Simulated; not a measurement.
Te II, 51 electrons, occupied as [Kr] 4d10 5s2 5p2 4f1 (not the ground configuration).

Calculated with a radial shooting solver on a logarithmic mesh with Libxc functionals: Dirac Kohn-Sham, BLYP, spin-unpolarised, spherical densities, point nucleus; open shells fill j = l - 1/2 first.

Energy parts (eV):
total: -184945.920
kinetic: 195613.089
electron-nucleus: -448535.146
Hartree: 72771.862
exchange-correlation: -4795.725

Orbitals (lengths in bohr, moments of r in powers of bohr):
| orbital | occ. | eigenvalue (eV) | <1/r> | <r> |
|---|---|---|---|---|
| 1s1/2 | 2 | -31626.69 | 55.58 | 0.02781 |
| 2s1/2 | 2 | -4861.040 | 12.94 | 0.1194 |
| 2p1/2 | 2 | -4555.679 | 12.93 | 0.1008 |
| 2p3/2 | 4 | -4281.051 | 11.96 | 0.1064 |
| 3s1/2 | 2 | -979.0533 | 4.602 | 0.3219 |
| 3p1/2 | 2 | -853.5049 | 4.512 | 0.3123 |
| 3p3/2 | 4 | -802.3319 | 4.274 | 0.3237 |
| 3d3/2 | 4 | -580.7767 | 4.127 | 0.2947 |
| 3d5/2 | 6 | -570.0739 | 4.065 | 0.2983 |
| 4s1/2 | 2 | -178.8794 | 1.837 | 0.7643 |
| 4p1/2 | 2 | -135.7219 | 1.724 | 0.8012 |
| 4p3/2 | 4 | -125.9692 | 1.647 | 0.8299 |
| 4d3/2 | 4 | -57.1201 | 1.384 | 0.9622 |
| 4d5/2 | 6 | -55.6438 | 1.364 | 0.9743 |
| 5s1/2 | 2 | -28.3343 | 0.6572 | 1.984 |
| 5p1/2 | 2 | -18.7572 | 0.5577 | 2.313 |
| 5p3/2 | 0 | -17.7052 | 0.5350 | 2.400 |
| 4f5/2 | 1 | -2.3328 | 0.1570 | 7.804 |
| 4f7/2 | 0 | -2.3322 | 0.1568 | 7.808 |

The highest occupied level is 4f5/2 at -2.333 eV. The configuration is held as typed, so some empty levels lie below it. The density falls to 0.001 e/bohr^3 at r = 4.12 bohr.

The run behind this took 0.16 s (wall time) on one thread (processor not recorded).
